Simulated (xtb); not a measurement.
Someone meant to run xtb with GFN2-xTB with ALPB(water) on C$_{2}$HO, charge -1, singlet, at a GFN2-xTB geometry.

Here is a job for xtb.
```
$ xtb mol.xyz --gfn 2 --chrg -1 --uhf 0 --alpb ch2c2 --json

# file mol.xyz
4

C      0.01788210    -0.12688834    -1.22755692
C      0.01203885    -0.07902655    -0.00461356
H      0.10093196    -0.67882411    -2.12908504
O     -0.03505720     0.23928919     1.19026348
```

The log (banner, timings and long lists left out):

```
   ID    Z sym.   atoms
    1    6 C      1, 2
    2    1 H      3
    3    8 O      4

           -------------------------------------------------
          |                Calculation Setup                |
           -------------------------------------------------

########################################################################
[ERROR] Program stopped due to fatal error
-2- Could not setup defaults
-1- solv_model_loadInternalParam: solvent: 'ch2c2' is not parametrized
########################################################################
```

Question: Find the mistake and give the fix.

Answer: The solvent name `ch2c2` is not one xtb knows (it looks like a misspelt `ch2cl2`), and the job was meant for water. The program stops before any SCF cycle: `-1- solv_model_loadInternalParam: solvent: 'ch2c2' is not parametrized`. Mend: a solvent from the ALPB list, here water.
```diff
-$ xtb mol.xyz --gfn 2 --chrg -1 --uhf 0 --alpb ch2c2 --json
+$ xtb mol.xyz --gfn 2 --chrg -1 --uhf 0 --alpb water --json
```
The mended run converges to -9.07552 Eh.
